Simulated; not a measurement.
Species: Es3+. Configuration: [Rn] 5f10 (the NIST ground configuration). All-electron calculation, Dirac Kohn-Sham, LDA (Slater exchange, Perdew-Wang correlation), spin-unpolarised, spherical densities, finite nucleus; open shells are shared between the two j in proportion to 2j + 1; Fermi nuclear charge, rms radius 5.85 fm (estimated from 0.836 A^(1/3) + 0.57 fm). Program: a radial shooting solver on a logarithmic mesh with Libxc functionals.

Unscreened Slater integrals over Kohn-Sham orbitals (eV). Large and small components are both included.

integral          value
F0(5f7/2,5f7/2)  22.337
F2(5f7/2,5f7/2)  11.036
F4(5f7/2,5f7/2)  7.1904
F6(5f7/2,5f7/2)  5.2745
F0(5f7/2,5f5/2)  22.652
F2(5f7/2,5f5/2)  11.199
F4(5f7/2,5f5/2)  7.3019
G2(5f7/2,5f5/2)  11.181
G4(5f7/2,5f5/2)  7.2923
G6(5f7/2,5f5/2)  5.3516
F0(5f7/2,6p3/2)  17.061
F2(5f7/2,6p3/2)  7.2842
G2(5f7/2,6p3/2)  4.5262
G4(5f7/2,6p3/2)  3.3721
F0(5f7/2,6p1/2)  19.150
G4(5f7/2,6p1/2)  4.7340
F0(5f5/2,5f5/2)  22.981
F2(5f5/2,5f5/2)  11.379
F4(5f5/2,5f5/2)  7.4268
F0(5f5/2,6p3/2)  17.184
F2(5f5/2,6p3/2)  7.2040
G2(5f5/2,6p3/2)  4.3131
G4(5f5/2,6p3/2)  3.2383
F0(5f5/2,6p1/2)  19.328
G2(5f5/2,6p1/2)  6.3404
F0(6p3/2,6p3/2)  14.907
F2(6p3/2,6p3/2)  8.1694
F0(6p3/2,6p1/2)  15.997
G2(6p3/2,6p1/2)  8.0349
F0(6p1/2,6p1/2)  17.503

Run time: the run behind this took 0.21 s (wall time) on one thread (processor not recorded).
